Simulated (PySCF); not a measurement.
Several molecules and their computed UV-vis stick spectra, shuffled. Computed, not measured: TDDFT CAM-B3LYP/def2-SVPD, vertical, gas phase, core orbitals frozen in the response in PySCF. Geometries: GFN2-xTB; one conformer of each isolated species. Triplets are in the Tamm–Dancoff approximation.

A. `[SiH3]N([SiH3])[C@]12C[C@H]1C2`
B. `C[SiH2][Si@H](C)S`
C. `CC#C[Si@@H](Cl)SC`
D. `C[C@H]([SiH3])[SiH2]S`
E. `[SiH3]C([SiH3])CS`

Lowest singlet levels (six at most, fewer where fewer were computed) with oscillator strengths:

1. 5.73 eV (f 0.030); 6.04 eV (f 0.012); 6.45 eV (f 0.013); 6.82 eV (f 0.090); 7.20 eV (f 0.079); 7.33 eV (f 0.021); T1 5.30 eV
2. 6.12 eV (f 0.017); 6.42 eV (f 0.015); 6.99 eV (f 0.013); 7.39 eV (f 0.026); 7.61 eV (f 0.016); 7.67 eV (f 0.019); T1 5.70 eV
3. 5.83 eV (f 0.003); 6.37 eV (f 0.007); 6.65 eV (f 0.006); 6.87 eV (f 0.049); 6.92 eV (f 0.009); 6.98 eV (f 0.026); T1 5.64 eV
4. 5.49 eV (f 0.006); 6.14 eV (f 0.027); 7.14 eV (f 0.054); 7.17 eV (f 0.019); 7.29 eV (f 0.002); 7.31 eV (f 0.030); T1 5.07 eV
5. 5.33 eV (f 0.005); 5.82 eV (f 0.002); 5.96 eV (f 0.014); 6.15 eV (f 0.011); 6.23 eV (f 0.004); 6.56 eV (f 0.006); T1 4.92 eV

Question: Match each spectrum to its molecule.

Answer: 1 = B, 2 = D, 3 = A, 4 = E, 5 = C.
- A: S1 at 5.83 eV, HOMO→LUMO (72%), HOMO→LUMO+1 (20%); Löwdin shares by element: HOMO carbon 42% or more, nitrogen 31% (atoms not listed hold the other 27%); LUMO silicon 50%, hydrogen 11% or more (atoms not listed hold the other 40%); HOMO -7.71 and LUMO 1.06 eV.
- B: S1 at 5.73 eV, HOMO→LUMO (80%), HOMO→LUMO+1 (12%); Löwdin shares by element: HOMO sulfur 64%, silicon 19%, hydrogen 6% or more; LUMO silicon 38%, sulfur 16%, carbon 11% or more (atoms not listed hold the other 34%); HOMO -8.25 and LUMO 0.57 eV.
- C: S1 at 5.33 eV, HOMO→LUMO (85%); Löwdin shares by element: HOMO sulfur 72%, carbon 10% or more, silicon 7%; LUMO carbon 27% or more, silicon 20%, sulfur 18% (atoms not listed hold the other 34%); HOMO -8.21 and LUMO 0.44 eV.
- D: S1 at 6.12 eV, HOMO→LUMO (81%); Löwdin shares by element: HOMO sulfur 72%, silicon 10% or more, hydrogen 6% or more, carbon 5% or more; LUMO sulfur 32%, silicon 30%, hydrogen 10% or more (atoms not listed hold the other 29%); HOMO -8.59 and LUMO 0.78 eV.
- E: S1 at 5.49 eV, HOMO→LUMO (60%), HOMO→LUMO+3 (17%); Löwdin shares by element: HOMO sulfur 72%, carbon 9% or more, hydrogen 6% or more; LUMO sulfur 28%, silicon 22%, hydrogen 8% or more (atoms not listed hold the other 42%); HOMO -8.30 and LUMO 0.74 eV.
A and B have S1 within 0.11 eV of each other; their strongest listed levels stand at 6.87 eV (f 0.049) and 6.82 eV (f 0.090).

Without π bonds the low states are Rydberg-like; a valence basis with one diffuse set may place them up to an eV too high.

Time and hardware: 5 timed runs behind this (TDDFT CAM-B3LYP/def2-SVPD; inputs of 14 to 18 atoms) needed 58 s to 1.8 min of wall time each (median 75 s), on one thread of Arm Neoverse N1. The hosts were shared with other jobs, which can slow a run.
